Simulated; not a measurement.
**Nudged elastic band run: CH7ClGaNOSi**

The input (input.yaml):

```yaml
crystal:
  periodic: [false, false, false]
  atoms:
    - { symbol: C, position_ang: [-0.568365, 0.423949, -1.950355] }
    - { symbol: Ga, position_ang: [1.475112, 0.787624, -1.586006] }
    - { symbol: Si, position_ang: [-0.045173, 0.092917, 1.454741] }
    - { symbol: "N", position_ang: [0.071539, -1.433225, 0.671938] }
    - { symbol: O, position_ang: [1.049733, 1.225472, 0.805347] }
    - { symbol: Cl, position_ang: [0.490245, -0.256212, 3.434362] }
    - { symbol: H, position_ang: [-1.315029, 0.626222, -1.150666] }
    - { symbol: H, position_ang: [-0.853812, 1.079113, -2.811196] }
    - { symbol: H, position_ang: [-0.725315, -0.627568, -2.310431] }
    - { symbol: H, position_ang: [-1.352373, 0.801729, 1.39056] }
    - { symbol: H, position_ang: [-0.356901, -1.578465, -0.245521] }
    - { symbol: H, position_ang: [0.175595, -2.29576, 1.210072] }
    - { symbol: H, position_ang: [1.975144, 1.119303, 1.101954] }
basis:
  gaussian: { orbitals: def2-SVP }
hamiltonian:
  xc: pbe
  dispersion: d4
neb:
  order_check: false
  images: 9
  f_tol: 0.05
  max_iterations: 6
  final_atoms:
    - { symbol: C, position_ang: [-0.55211993, 0.4534767, -1.96175578] }
    - { symbol: Ga, position_ang: [1.42063457, 1.09614745, -1.63607789] }
    - { symbol: Si, position_ang: [-0.0330409, 0.06938053, 1.45426852] }
    - { symbol: "N", position_ang: [0.04092361, -1.47469692, 0.70488211] }
    - { symbol: O, position_ang: [1.08803935, 1.15323446, 0.7705105] }
    - { symbol: Cl, position_ang: [0.49909327, -0.24586271, 3.44049526] }
    - { symbol: H, position_ang: [-1.31166106, 0.61271187, -1.16440568] }
    - { symbol: H, position_ang: [-0.92502299, 0.99433254, -2.86204305] }
    - { symbol: H, position_ang: [-0.56309033, -0.62915922, -2.23927501] }
    - { symbol: H, position_ang: [-1.31727329, 0.82018696, 1.39266616] }
    - { symbol: H, position_ang: [-0.36484089, -1.60866761, -0.2246478] }
    - { symbol: H, position_ang: [0.02788647, -2.32392273, 1.27158264] }
    - { symbol: H, position_ang: [2.01087211, 1.04793769, 1.06859903] }
  initial_path:
    images:
      - { positions_ang: [[-0.568365, 0.423949, -1.950355], [1.475112, 0.787624, -1.586006], [-0.045173, 0.092917, 1.454741], [0.071539, -1.433225, 0.671938], [1.049733, 1.225472, 0.805347], [0.490245, -0.256212, 3.434362], [-1.315029, 0.626222, -1.150666], [-0.853812, 1.079113, -2.811196], [-0.725315, -0.627568, -2.310431], [-1.352373, 0.801729, 1.39056], [-0.356901, -1.578465, -0.245521], [0.175595, -2.29576, 1.210072], [1.975144, 1.119303, 1.101954]] }
      - { positions_ang: [[-0.60360712, 0.4383901, -1.91471089], [1.06144599, 0.99517706, -1.24422224], [0.03048912, 0.063143, 1.40482854], [0.0869223, -1.49868469, 0.70357714], [1.24198913, 1.04559707, 0.82192777], [0.37938092, -0.14301289, 3.39476201], [-1.3431965, 0.43513385, -1.26249931], [-0.92304756, 1.12820337, -2.74008868], [-0.54303116, -0.45790597, -2.27600033], [-1.2345042, 0.93206217, 1.17237604], [-0.13913132, -1.67360688, -0.18279301], [0.02168512, -2.2702788, 1.27441493], [1.98500527, 0.97088161, 0.86322701]] }
      - { positions_ang: [[-0.63884923, 0.45283119, -1.87906678], [0.64777998, 1.20273013, -0.90243848], [0.10615124, 0.033369, 1.35491609], [0.10230561, -1.56414438, 0.73521629], [1.43424526, 0.86572213, 0.83850854], [0.26851685, -0.02981377, 3.35516202], [-1.371364, 0.2440457, -1.37433262], [-0.99228312, 1.17729373, -2.66898135], [-0.36074732, -0.28824393, -2.24156965], [-1.11663539, 1.06239535, 0.95419208], [0.07863837, -1.76874877, -0.12006502], [-0.13222476, -2.2447976, 1.33875786], [1.99486654, 0.82246023, 0.62450002]] }
      - { positions_ang: [[-0.67409135, 0.46727229, -1.84342268], [0.23411397, 1.41028319, -0.56065471], [0.18181336, 0.003595, 1.30500363], [0.11768891, -1.62960407, 0.76685543], [1.62650139, 0.6858472, 0.85508931], [0.15765277, 0.08338534, 3.31556203], [-1.3995315, 0.05295755, -1.48616592], [-1.06151869, 1.2263841, -2.59787403], [-0.17846348, -0.1185819, -2.20713898], [-0.99876659, 1.19272852, 0.73600812], [0.29640805, -1.86389065, -0.05733702], [-0.28613464, -2.2193164, 1.40310079], [2.0047278, 0.67403884, 0.38577302]] }
      - { positions_ang: [[-0.70933346, 0.48171338, -1.80777857], [-0.17955205, 1.61783625, -0.21887095], [0.25747547, -0.026179, 1.25509118], [0.13307222, -1.69506376, 0.79849457], [1.81875752, 0.50597227, 0.87167008], [0.04678869, 0.19658445, 3.27596204], [-1.42769899, -0.1381306, -1.59799923], [-1.13075425, 1.27547446, -2.52676671], [0.00382036, 0.05108013, -2.1727083], [-0.88089778, 1.32306169, 0.51782417], [0.51417773, -1.95903254, 0.00539097], [-0.44004453, -2.1938352, 1.46744372], [2.01458907, 0.52561746, 0.14704603]] }
      - { positions_ang: [[-0.74457558, 0.49615448, -1.77213446], [-0.59321806, 1.82538931, 0.12291281], [0.33313759, -0.055953, 1.20517872], [0.14845552, -1.76052346, 0.83013372], [2.01101364, 0.32609734, 0.88825085], [-0.06407538, 0.30978357, 3.23636205], [-1.45586649, -0.32921875, -1.70983254], [-1.19998981, 1.32456483, -2.45565939], [0.1861042, 0.22074216, -2.13827763], [-0.76302898, 1.45339487, 0.29964021], [0.73194741, -2.05417442, 0.06811896], [-0.59395441, -2.168354, 1.53178665], [2.02445034, 0.37719607, -0.09168096]] }
      - { positions_ang: [[-0.70608445, 0.48761892, -1.81005872], [-0.19044753, 1.67954094, -0.22888533], [0.25990189, -0.03088629, 1.25499668], [0.12694914, -1.70335815, 0.8050834], [1.82641879, 0.49152476, 0.86470278], [0.04855835, 0.19865431, 3.27718869], [-1.42702541, -0.14083263, -1.60074717], [-1.14499645, 1.25851837, -2.53693612], [0.03626529, 0.05076189, -2.15847711], [-0.87387784, 1.32675329, 0.5182454], [0.51258975, -1.96507306, 0.00956561], [-0.46958623, -2.19946774, 1.47974585], [2.02173469, 0.5113444, 0.14037504]] }
      - { positions_ang: [[-0.66759332, 0.47908337, -1.84798299], [0.21232299, 1.53369257, -0.58068347], [0.1866662, -0.00581959, 1.30481464], [0.10544276, -1.64619284, 0.78003307], [1.64182393, 0.65695218, 0.84115471], [0.16119208, 0.08752506, 3.31801533], [-1.39818432, 0.04755349, -1.49166179], [-1.09000308, 1.19247191, -2.61821285], [-0.11357361, -0.11921839, -2.17867658], [-0.9847267, 1.2001117, 0.73685059], [0.29323209, -1.8759717, -0.04898775], [-0.34521806, -2.23058149, 1.42770505], [2.01901905, 0.64549272, 0.37243104]] }
      - { positions_ang: [[-0.62910219, 0.47054781, -1.88590725], [0.61509352, 1.3878442, -0.93248161], [0.1134305, 0.01924712, 1.3546326], [0.08393637, -1.58902753, 0.75498275], [1.45722907, 0.82237961, 0.81760664], [0.27382581, -0.0236042, 3.35884197], [-1.36934323, 0.23593962, -1.38257642], [-1.03500972, 1.12642545, -2.69948959], [-0.26341252, -0.28919867, -2.19887606], [-1.09557557, 1.07347012, 0.95545578], [0.07387443, -1.78687034, -0.1075411], [-0.22084988, -2.26169523, 1.37566424], [2.0163034, 0.77964104, 0.60448704]] }
      - { positions_ang: [[-0.59061106, 0.46201226, -1.92383151], [1.01786404, 1.24199582, -1.28427975], [0.0401948, 0.04431382, 1.40445056], [0.06242999, -1.53186223, 0.72993243], [1.27263421, 0.98780703, 0.79405857], [0.38645954, -0.13473345, 3.39966861], [-1.34050215, 0.42432574, -1.27349105], [-0.98001635, 1.06037899, -2.78076632], [-0.41325142, -0.45917895, -2.21907553], [-1.20642443, 0.94682854, 1.17406097], [-0.14548323, -1.69776897, -0.16609445], [-0.09648171, -2.29280898, 1.32362344], [2.01358776, 0.91378937, 0.83654303]] }
      - { positions_ang: [[-0.55211993, 0.4534767, -1.96175578], [1.42063457, 1.09614745, -1.63607789], [-0.0330409, 0.06938053, 1.45426852], [0.04092361, -1.47469692, 0.70488211], [1.08803935, 1.15323446, 0.7705105], [0.49909327, -0.24586271, 3.44049526], [-1.31166106, 0.61271187, -1.16440568], [-0.92502299, 0.99433254, -2.86204305], [-0.56309033, -0.62915922, -2.23927501], [-1.31727329, 0.82018696, 1.39266616], [-0.36484089, -1.60866761, -0.2246478], [0.02788647, -2.32392273, 1.27158264], [2.01087211, 1.04793769, 1.06859903]] }
```

Launched with:

```bash
$ dft run input.yaml --threads 2 --pin off --max-ram 3072MiB --backend cpu --events-out ev --progress --plain --runs-dir out
```

Output, in part (warnings, iteration lines):

```
WARN: NEB end point (image 0): max|allowed force component| = 1.962e-1 eV/Å (the criterion of neb.relax_end_points is 1.000e-2). That is over neb.f_tol: it is no minimum, so the barrier can be far off. Relax it first
WARN: NEB end point (image 10): max|allowed force component| = 5.554e-2 eV/Å (the criterion of neb.relax_end_points is 1.000e-2). That is over neb.f_tol: it is no minimum, so the barrier can be far off. Relax it first
NEB iter   1: max|band force component| = 5.108e2 eV/Å  barrier→ = 104.1420 eV  barrier← = 104.1345 eV  Δτ_max = 0.1992 Å  (449 SCF iters)
NEB iter   2: max|band force component| = 6.718e1 eV/Å  barrier→ = 26.2583 eV  barrier← = 26.2508 eV  Δτ_max = 0.2000 Å  (331 SCF iters)
NEB iter   3: max|band force component| = 5.277e1 eV/Å  barrier→ = 19.0439 eV  barrier← = 19.0365 eV  Δτ_max = 0.2000 Å  (307 SCF iters)
NEB iter   4: max|band force component| = 3.922e1 eV/Å  barrier→ = 11.3406 eV  barrier← = 11.3331 eV  Δτ_max = 0.1997 Å  (298 SCF iters)
NEB iter   5: max|band force component| = 2.442e1 eV/Å  barrier→ = 7.2028 eV  barrier← = 7.1953 eV  Δτ_max = 0.2000 Å  (296 SCF iters)
NEB iter   6: max|band force component| = 1.993e1 eV/Å  barrier→ = 5.7052 eV  barrier← = 5.6977 eV  Δτ_max = 0.2000 Å  (292 SCF iters)
Error: NEB band did not converge after 6 iterations: max|band force component| = 1.99e1 eV/Å (threshold 5.0e-2); raise `neb.max_iterations` in a new run, which can start from the last band evaluated (`neb.initial_path`, with `crystal.atoms` and `neb.final_atoms` set to its first and last images), …
```

The run ended unconverged. The band didn't meet its force threshold, so its energies are provisional: the largest band force was still 19.93 eV/Å, and over the last iterations the top moved between 5.71 and 11.34 eV. The end points aren't both relaxed to the band's threshold either.

Final band (atoms are numbered from 1 in the order of the input):

```csv
image,path coordinate (Å),energy (kcal/mol),height of N4 over the plane of its neighbours (Å)
0,0.00,0.0,-0.16
1,1.08,0.7,-0.16
2,2.17,3.3,-0.17
3,3.25,6.5,-0.15
4,4.30,14.2,-0.25
5,5.31,131.6,-0.15
6,6.26,12.6,-0.23
7,7.23,4.9,-0.16
8,8.24,3.1,-0.17
9,9.26,0.7,-0.18
10,10.27,0.2,-0.18
```

The run took 11 min on 2 threads of AMD EPYC 7571, with other jobs on the host, peak memory 0.26 GiB.
